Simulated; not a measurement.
Two isomers of C2H7B2F: A = `CBB(C)F`, B = `BC(F)BC`.

Program: an electronic-structure code. Geometries: PBE0-D4/def2-TZVP. ΔE: electronic, gas phase. CCSD(T)/CBS is the MP2 limit (def2-TZVPP, def2-QZVPP) plus CCSD(T) − MP2 in def2-TZVPP, frozen cores. DFT in def2-TZVPP. One conformer a species, not always the lowest.

A:

```xyz
12

C    -0.227    1.350    1.407
B     0.389   -0.021    0.994
B    -0.204   -1.011   -0.240
C     0.127   -0.837   -1.761
F    -1.042   -2.010    0.081
H     0.374    2.089    0.850
H    -1.268    1.517    1.123
H    -0.083    1.601    2.460
H     1.416   -0.341    1.539
H     0.146   -1.795   -2.288
H     1.056   -0.297   -1.957
H    -0.683   -0.245   -2.209
```

B:

```xyz
12

B    -0.995    1.456   -0.046
C    -0.916    0.100    0.684
F    -2.143   -0.411    1.099
B    -0.030   -0.932   -0.090
C     1.458   -0.658   -0.443
H    -2.052    1.927   -0.339
H     0.022    2.020   -0.319
H    -0.306    0.317    1.588
H    -0.551   -1.960   -0.414
H     1.545   -0.599   -1.537
H     1.887    0.254   -0.023
H     2.082   -1.513   -0.161
```

Q: Which is lower in electronic energy at CCSD(T)/CBS, and by how much? (Estimate.)

A: the program gave: A, by 49.1 kcal/mol.

Q: Give E(B) − E(A) in kcal/mol with B2PLYP, PBE-D4, ωB97M-V, MP2/def2-TZVPP, r2SCAN-D4, CCSD/def2-TZVPP, CCSD(T)/def2-TZVPP. (An estimate is asked.)

A: Computed: B2PLYP 49.0, PBE-D4 47.5, ωB97M-V 47.3, MP2/def2-TZVPP 50.0, r2SCAN-D4 48.3, CCSD/def2-TZVPP 49.4, CCSD(T)/def2-TZVPP 49.2. None reverses the order clearly.

Largest T1 diagnostic: 0.012.

From PBE to PBE0 (25 % exact exchange), in def2-TZVPP and without D4, E(B) − E(A) moves by +0.8 kcal/mol.

Wall-clock times of runs on species here (12 atoms): PBE0-D4/def2-TZVPP single point (2 runs), 1.9 to 2.9 s each; PBE-D4/def2-TZVPP single point (2 runs), 1.9 to 3.3 s each; r2SCAN-D4/def2-TZVPP single point (2 runs), 3.5 to 5.5 s each; MP2/def2-QZVPP single point (2 runs), 19 to 39 s each; PBE0-D4/def2-TZVP relaxation (2 runs), 34 to 35 s each; CCSD(T)/def2-TZVPP single point (2 runs), 1.8 to 2.9 min each. They ran on 4 threads of Arm Neoverse V1 or Arm Neoverse V2. The hosts were shared with other jobs. The program was a development build.
